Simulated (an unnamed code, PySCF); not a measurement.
C3H3F3, SMILES F[C@H]1[C@@H]([C@@H]1F)F. Atoms are numbered in the order given.

```xyz
9

F     -1.1924    -0.2276     1.4082
C     -0.2153     0.4264     0.7525
C     -0.2153     0.4264    -0.7525
F     -1.1924    -0.2276    -1.4082
C      0.7809    -0.3878     0.0000
F      2.0831    -0.0332     0.0000
H      0.1247     1.3401     1.2536
H      0.1247     1.3401    -1.2536
H      0.6002    -1.4695     0.0000
```
Charge 0, spin multiplicity 1.

Coordinates come from a PBE0-D3(BJ)/def2-SVP optimisation. The structure was generated by enumeration; whether it is a known compound was not checked.

Two levels are set side by side: PBE-D3(BJ)/def2-SVP (unnamed code) and PBE0-D3(BJ)/def2-SVP (unnamed code). Each level has its own optimised geometry; the coordinates shown are those of the second. Frequencies come from the Hessian of PySCF at each geometry. Differences are taken from unrounded values.

```json
[
 {"quantity": "mean bond length (Å)", "PBE0-D3(BJ)": "1.313"},
 {"quantity": "bond F1–C2 (Å)", "PBE0-D3(BJ)": "1.346"},
 {"quantity": "bond C2–C3 (Å)", "PBE0-D3(BJ)": "1.505"},
 {"quantity": "bond C2–C5 (Å)", "PBE0-D3(BJ)": "1.490"},
 {"quantity": "bond C3–F4 (Å)", "PBE0-D3(BJ)": "1.346"},
 {"quantity": "bond C3–C5 (Å)", "PBE0-D3(BJ)": "1.490"},
 {"quantity": "bond C5–F6 (Å)", "PBE0-D3(BJ)": "1.350"},
 {"quantity": "bond C2–H7 (Å)", "PBE0-D3(BJ)": "1.096"},
 {"quantity": "bond C3–H8 (Å)", "PBE0-D3(BJ)": "1.096"},
 {"quantity": "bond C5–H9 (Å)", "PBE0-D3(BJ)": "1.097"},
 {"quantity": "highest harmonic wavenumber (cm⁻¹)", "PBE0-D3(BJ)": "3189"},
 {"quantity": "mean harmonic wavenumber (cm⁻¹)", "PBE0-D3(BJ)": "1229"},
 {"quantity": "zero-point energy (kcal/mol)", "PBE0-D3(BJ)": "36.89"}
]
```

**Question.** What does PBE-D3(BJ) give, and how far is it from PBE0-D3(BJ)? (The exact figures need the calculation; the answer reports its results.)

**Answer.** 
```csv
quantity,PBE-D3(BJ),PBE-D3(BJ) minus PBE0-D3(BJ)
mean bond length (Å),1.326,0.013
bond F1–C2 (Å),1.361,0.015
bond C2–C3 (Å),1.521,0.016
bond C2–C5 (Å),1.503,0.013
bond C3–F4 (Å),1.361,0.015
bond C3–C5 (Å),1.503,0.013
bond C5–F6 (Å),1.365,0.015
bond C2–H7 (Å),1.106,0.009
bond C3–H8 (Å),1.106,0.009
bond C5–H9 (Å),1.106,0.010
highest harmonic wavenumber (cm⁻¹),3080,-108
mean harmonic wavenumber (cm⁻¹),1175,-54
zero-point energy (kcal/mol),35.27,-1.62
```

GGA bonds tend to be longer and softer than those of functionals with exact exchange. Differences between two approximate levels are no errors against the true value.
